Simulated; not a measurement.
Gas-phase electronic energies from the program, PBE0-D4/def2-TZVP geometries. CCSD(T)/CBS adds triple-zeta CCSD(T) − MP2 to the extrapolated MP2 energy (def2 sets, frozen cores). Functionals use def2-TZVPP. B3LYP here is the variant with VWN-RPA as its local correlation; programs differ in this. Elements past krypton have def2 core potentials. For Cd outer-core shells are correlated without core-valence functions, which leaves a few kJ/mol of doubt a bond. One conformer a species, not always the lowest.

Consider the ligand exchange at the Si–C bond: `BB(C)C[SiH3]` + `[NH2][Cd][OH]` → `[NH2][Cd][O][SiH3]` + `BB(C)C`.

CCSD(T)/CBS gives -1.00 eV.

(1) Another level gave -1.09 eV. Which?
A. B3LYP/def2-TZVPP
B. CCSD(T)/def2-TZVPP
C. r2SCAN-D4/def2-TZVPP
D. HF/def2-TZVPP

Largest T1 diagnostic among the species: 0.016.

Results:

(1) A. B3LYP -1.09, r2SCAN-D4 -1.00, CCSD(T)/def2-TZVPP -1.05, HF/def2-TZVPP -1.37 eV.

The D4 term adds +0.06 eV with B3LYP and +0.04 eV with PBE0; it sums over pairs of atoms, weighted by their polarisabilities, and B3LYP, whose exchange is more repulsive, gets the larger term. In def2-TZVPP, CCSD(T) changes the Hartree–Fock value by +0.33 eV (the triples alone add +0.05 eV) and MP2 changes it by +0.34 eV.

CCSD(T)/CBS has its own doubt, a few kJ/mol and more with outer-core shells, so smaller differences from it don't rank the levels.

Wall times of runs on species here (6 to 15 atoms): PBE0-D4/def2-TZVPP single point (4 runs), 1.4 to 2.7 s each on 2 to 4 threads; CCSD(T)/def2-TZVPP single point (4 runs), 5 s to 5.7 min each on 2 to 4 threads, plus one NVIDIA H100 GPU for one of the runs. They ran on various AMD EPYC, Arm Neoverse and Intel Xeon processors. The hosts and some GPUs were shared with other jobs. The program was a development build.
